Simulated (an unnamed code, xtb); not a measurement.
Two isomers of C2H3AlO

We compare a, `C#[C][AlH][OH]`, a singlet, with b, `C=C[O][Al]`, a singlet. Both are isolated molecules in the gas phase, relaxed with r2SCAN-D4/def2-SVP; the shapes shown needn't be the lowest conformers.

a (Å):

```yaml
atoms:
  - { symbol: C, position_ang: [0.2618, -0.4084, -1.1210] }
  - { symbol: C, position_ang: [0.4648, -0.1741, -2.3070] }
  - { symbol: Al, position_ang: [-0.0364, -0.7961, 0.7289] }
  - { symbol: O, position_ang: [-1.1258, 0.1416, 1.6378] }
  - { symbol: H, position_ang: [-1.6411, 0.8869, 1.3174] }
  - { symbol: H, position_ang: [0.6869, -1.9663, 1.4878] }
  - { symbol: H, position_ang: [0.6435, 0.0313, -3.3486] }
```

b (Å):

```xyz
7

C    -0.1203    1.6079   -0.8149
C     1.2183    1.5481   -0.8357
Al   -1.9016    0.1100    1.1622
O    -0.9010    0.9505    0.0527
H    -0.6738    2.2250   -1.5384
H     1.7724    0.9362   -0.1187
H     1.7731    2.1199   -1.5816
```

Energies in hartree; the thermal terms are from r2SCAN-D4/def2-SVP harmonic frequencies (ideal gas, rigid rotor, one conformer each, 298.15 K, 1 atm) and include the zero-point energy:

|  | a | b |
| --- | --- | --- |
| E, CCSD(T)/def2-TZVP | −394.996845 | −395.001682 |
| zero-point energy | 0.039151 | 0.045892 |
| H(298 K) − E | 0.045866 | 0.051771 |
| G(298 K) − E | 0.010745 | 0.017799 |

Work out ΔE, ΔE₀, ΔH and ΔG for a → b in kJ/mol (1 Eh = 2625.50 kJ/mol) and the equilibrium ratio [b]/[a].

1. ΔE = −395.001682 − (−394.996845) = −0.004837 Eh = −12.70 kJ/mol.
2. ΔE₀ = ΔE + ΔZPE = −0.004837 + (+0.006741) Eh = +5.00 kJ/mol.
3. ΔH = ΔE + (+0.005905) Eh = +2.80 kJ/mol.
4. ΔG = ΔE + (+0.007054) Eh = +5.82 kJ/mol, so ΔS = (ΔH − ΔG)/T = −10.1 J/(mol K).
5. kT = 0.9442 mEh, so K = [b]/[a] = exp(−ΔG/kT) = exp(−2.35) ≈ 0.096.

Structure a is favoured at this temperature, against the order of the electronic energies. An error of 4 kJ/mol in ΔG would change K by a factor of 5. GFN2-xTB, MP2/def2-TZVP gave ΔE the other sign. Mirror images and further conformers aren't counted.

As drawn, b has 1 C=C, 1 C–O, 2 C–H in place of 1 C≡C, 1 C–Al, 1 Al–H, 1 O–H.

Other levels gave ΔE = +13.0 (GFN2-xTB); −67.2 (HF/STO-3G, GFN2-xTB geometries); −55.7 (r2SCAN-D4/def2-SVP//GFN2-xTB); −44.3 (r2SCAN-D4/def2-SVP); −11.7 (HF/def2-TZVP); +8.6 (MP2/def2-TZVP) kJ/mol. The correlated steps freeze 8 core orbitals. Programs: unnamed code, xtb 6.7.1.

Wall time of the runs with 7 atoms in the input: unnamed code (10 runs), 0.14 to 50 s each. They ran on one thread of Intel Xeon Platinum 8488C (Sapphire Rapids). The hosts were shared, and the unnamed code was a development build.
